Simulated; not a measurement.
Reaction (ligand exchange at a Ge–O bond): `C#C[O][GeH2][SiH3]` + H₂S → `[SiH3][GeH2][SH]` + `C#CO`

Gas-phase electronic energies from the program, PBE0-D4/def2-TZVP geometries. CBS: MP2 limit from def2 TZ/QZ plus the TZ coupled-cluster correction, frozen cores. This one scheme is used for every species. Functionals use def2-TZVPP. HSE06 is defined as in plane-wave codes. For Ge outer-core shells are correlated without core-valence functions, which leaves a few kJ/mol of doubt a bond. Scalar relativity is left out up to krypton. Each species was taken in one conformer, which may not be the lowest.

(1) Is it downhill or uphill in electronic energy at CCSD(T)/CBS, and by how much? (Best estimate.)

(2) What do these levels give: PBE-D4, r2SCANh-D4, HSE06-D4, CAM-B3LYP-D4, r2SCAN, PBE0, r2SCANh, CAM-B3LYP, HF/def2-SVP, MP2/def2-SVP, HF/def2-TZVPP, CCSD/CBS(def2)? (Best estimate.)

Largest T1 diagnostic among the species: 0.013.

Results:

(1) The calculation gave: Downhill: ΔE = -4.9 kJ/mol.

(2) The calculation gave: PBE-D4 -9.3, r2SCANh-D4 -6.2, HSE06-D4 -12.0, CAM-B3LYP-D4 1.0, r2SCAN -5.7, PBE0 -14.0, r2SCANh -7.2, CAM-B3LYP -1.5, HF/def2-SVP -6.7, MP2/def2-SVP -1.2, HF/def2-TZVPP -3.3, CCSD/CBS(def2) -5.9 kJ/mol.

At CCSD(T), def2-SVP lies +3.9 kJ/mol from the extrapolated value and def2-TZVPP +3.1 kJ/mol. Leaving LDA and LC-ωPBE aside and taking each functional with its dispersion term where it has one, the values, not all of them listed here, spread over 13.7 kJ/mol, from HSE06-D4 to BLYP-D4. LDA lies +3.3 kJ/mol from PBE without D4.

Wall times of runs on species here (3 to 11 atoms): BLYP-D4/def2-TZVPP single point (4 runs), 0.2 to 3.4 s each; PBE0-D4/def2-TZVPP single point (4 runs), 0.25 to 4.6 s each; r2SCANh-D4/def2-TZVPP single point (4 runs), 0.4 to 9 s each; PBE0-D4/def2-TZVP vibrational analysis (4 runs), 2.9 s to 4 min each. They ran on 2 to 4 threads of various Arm Neoverse and Intel Xeon processors (where recorded). Some hosts were shared, and the program was a development build.
